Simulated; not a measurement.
The numbers below are computed, except where a source is named.
The neptunium ion Np30+, configuration [Kr] 4d10 4f14 5s2 5p1. Code: a radial shooting solver on a logarithmic mesh with Libxc functionals. Model: non-relativistic Kohn-Sham, PBE, spin-polarised, spherical densities, point nucleus; open shells are filled with parallel spins first (spin-orbit coupling, left out, can overturn this in heavy ions); relativity is left out, which matters for an element this heavy.

Normalised radial functions P(r) = r R(r), r in bohr:

```
   r/bohr * 4d down, o 4f up, + 5s down (the largest magnitude, 1.92, reaches the edge; | marks zero, & curves that meet)
 0.001535                             & +
 0.001759                             & +
 0.001999                             & +
  0.00229                             & +
 0.002603                             & +
 0.002958                             &  +
 0.003389                             &  +
 0.003852                             &  +
 0.004413                             &  +
 0.005016                             &   +
 0.005701                             &   +
 0.006531                             &   +
 0.007423                             &   +
 0.008505                             &   +
 0.009666                             &   +
  0.01099                             &   +
  0.01259                             &  +
  0.01431                             o* +
  0.01639                             o*+
  0.01863                             o&
  0.02134                             & *
  0.02426                           + o *
  0.02757                          +  o  *
  0.03158                        +    o   *
   0.0359                       +     o     *
  0.04113                      +      |o     *
  0.04674                      +      |o       *
  0.05312                       +     | o        *
  0.06086                        +    | o          *
  0.06917                           + |  o           *
  0.07925                             |+   o          *
  0.09007                             |   + o         *
   0.1032                             |      +o       *
   0.1173                             |        + o *
   0.1333                             |        +*   o
   0.1527                             |   *  +         o
   0.1736                          *  |  +                o
   0.1989                  *       +  |                      o
    0.226            *        +       |                        o
   0.2569      *          +           |                         o
   0.2943   *            +            |                         o
   0.3345  *               +          |                       o
   0.3832    *                    +   |                     o
   0.4356        *                    |   +             o
    0.495             *               |           +  o
   0.5672                  *          |          o       +
   0.6446                      *      |      o              +
   0.7385                         *   |   o               +
   0.8394                           * | o              +
   0.9616                            *|o         +
    1.093                             &      +
    1.242                             &  +
    1.423                             &+
    1.617                             &
    1.853                             &
    2.106                             &
```

4d down: eigenvalue -1564.7 eV, 1 radial node at r = 0.165 bohr, <r> = 0.349 bohr, 90 % of the charge inside 0.512 bohr. 4f up: eigenvalue -1230.0 eV, 0 radial nodes, <r> = 0.331 bohr, 90 % of the charge inside 0.505 bohr. 5s down: eigenvalue -956.51 eV, 4 radial nodes at r = 0.0206, 0.0762, 0.188, 0.411 bohr, <r> = 0.668 bohr, 90 % of the charge inside 0.927 bohr.

Cost: the run behind this took 0.21 s (wall time) on one thread (processor not recorded).
